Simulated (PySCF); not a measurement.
Species: phenyldichloroborane, C₆H₅BCl₂.
Structure used (PBE0-D3(BJ)/def2-SVP), in Å, numbered top down from 1:
```xyz
14
C6H5BCl2 angstrom
Cl     4.6392    1.1422   -1.6525
B      3.8138    0.5524   -0.2168
Cl     4.8177   -0.0664    1.0870
C      2.2709    0.5787   -0.1056
C      1.6208    0.1216    1.0561
C      0.2340    0.1474    1.1584
C     -0.5322    0.6307    0.0970
C      0.0908    1.0879   -1.0649
C      1.4778    1.0620   -1.1631
H      2.2204   -0.2571    1.8873
H     -0.2542   -0.2099    2.0681
H     -1.6222    0.6514    0.1759
H     -0.5095    1.4657   -1.8959
H      1.9652    1.4208   -2.0728
```

The calculation used delta-SCF UKS SCAN, pcX-2 on the ionised atom, pcseg-1 elsewhere, spin-free X2C (PySCF). Vertical ΔSCF values, vacuum level as zero.

Some binding energies are withheld.

```csv
atom(s),bonded to,level,binding energy (eV)
B2,2 Cl and C,B 1s,197.64
C4,2 C (aromatic in the SMILES) and B,C 1s,?
C5/C9,2 C (aromatic in the SMILES) and H,C 1s,290.55
C6/C8,2 C (aromatic in the SMILES) and H,C 1s,290.59
C7,2 C (aromatic in the SMILES) and H,C 1s,?
Cl1/Cl3,B,Cl 1s,2828.76
Cl1/Cl3,B,Cl 2p3/2,?
```

(1) What is the C 1s binding energy of C4?

(2) What is the Cl 2p3/2 binding energy of Cl1/Cl3?

(3) Fill in C 1s for C7.

Answers

(1) 290.36 eV (substituted aromatic carbon). The nearest listed C 1s value is that of C5/C9; the shift against it is -0.19 eV.

(2) 206.18 eV (chlorine bonded to B), with 2p1/2 at 207.83 eV.

(3) 290.65 eV (aromatic CH carbon). The nearest listed C 1s value is that of C6/C8; the shift against it is +0.06 eV.

Lowest listed C 1s: C4, bonded to 2 C (aromatic in the SMILES) and B. Highest, 0.29 eV above it: C7, bonded to 2 C (aromatic in the SMILES) and H. The values 290.55 and 290.59 eV lie too close for their order to be trusted.

Task: Which photon energy gives electrons from Cl 1s of Cl1/Cl3 a kinetic energy of 200 eV, and what is their de Broglie wavelength?

Result: hν = 2828.76 + 200 = 3028.76 eV, recoil neglected; λ = 12.264 Å/√(E/eV) = 0.87 Å.

The first atom of each set that the bonding makes equivalent was ionised and stands for the set. Spin contamination (⟨S²⟩ against 0.75 for a pure doublet) is marked for B 1s of B2 (0.92), which makes this value less certain. Spin–orbit and ligand-field terms were added within each 2p shell after the spin-free SCF. 2p1/2 minus 2p3/2 (ligand field included): Cl 1.65 eV. Geometry: PBE0-D3(BJ)/def2-SVP; no solvent, vibrations or thermal averaging.

On an x86-64 server with one thread, shared host, this took 93 s.
